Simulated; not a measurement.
Reactions of C₃H₁₀BN, SMILES `BNC(C)C`.

Computed with an electronic-structure code on PBE0-D4/def2-TZVP structures; ΔE is electronic, products minus reactants. CCSD(T)/CBS is the MP2 limit (def2-TZVPP, def2-QZVPP) plus CCSD(T) − MP2 in def2-TZVPP, frozen cores. This one scheme is used for every species. DFT in def2-TZVPP. Elements past krypton have def2 core potentials. For Ga, Zr outer-core shells are correlated without core-valence functions, which leaves a few kJ/mol of doubt a bond. Scalar relativity is left out up to krypton. One conformer a species, not always the lowest. Close contacts that the SMILES don't draw, and that count in the energies: O···B 1.67 Å in `BC(O)CC`.

| reaction | CCSD/CBS(def2) (eV) | PBE-D4 (eV) | PBE0-D4 (eV) | CCSD(T)/CBS(def2) (eV) |
| --- | --- | --- | --- | --- |
| `BNC(C)C` + `[NH2][Zr]([F])([F])[F]` → `CC(C)[NH][Zr]([F])([F])[F]` + `BN` | 0.00 | 0.00 | 0.00 | -0.02 |
| `BNC(C)C` + `BSC(O)O` → `BSC(O)OC` + `BNCC` | 0.54 | 0.49 | 0.51 | 0.54 |
| `BNC(C)C` + `C[SiH2]O` → `BO[SiH2]C` + `CC(C)N` | 0.12 | 0.22 | 0.19 | 0.15 |
| `BNC(C)C` + `[AlH2][SH]` → `B[S][AlH2]` + `CC(C)N` | 0.77 | 0.78 | 0.77 | 0.76 |
| `BNC(C)C` + `[NH2][GaH2]` → `B[NH][GaH2]` + `CC(C)N` | 0.23 | 0.29 | 0.25 | 0.24 |
| `BNC(C)C` + `CCCO` → `BC(O)CC` + `CC(C)N` | 1.57 | 1.45 | 1.50 | 1.53 |
| `BNC(C)C` + CH₃SH → `BSC` + `CC(C)N` | 0.52 | 0.45 | 0.47 | 0.50 |
| `BNC(C)C` + `CC(C)=CCl` → `B/C(C)=C/Cl` + `CNC(C)C` | 1.77 | 1.72 | 1.75 | 1.76 |
| `BNC(C)C` + `F[SiH](F)F` → `B[Si](F)(F)F` + `CC(C)N` | 1.88 | 1.89 | 1.88 | 1.91 |
| `BNC(C)C` → `CCBCN` | 1.36 | 1.33 | 1.32 | 1.39 |

Largest T1 diagnostic: 0.017, for `[NH2][Zr]([F])([F])[F]`.

Wall-clock times of runs on species here (5 to 16 atoms): PBE-D4/def2-TZVPP single point (24 runs), 0.4 to 7.1 s each on 2 to 4 threads, plus one NVIDIA H100 GPU for 2 of the runs; CCSD(T)/def2-TZVPP single point (24 runs), 1.4 s to 16 min each on 2 to 4 threads, plus one NVIDIA H100 GPU for 2 of the runs. They ran on various AMD EPYC, Arm Neoverse and Intel Xeon processors (where recorded). Some hosts and some GPUs were shared, and the program was a development build.
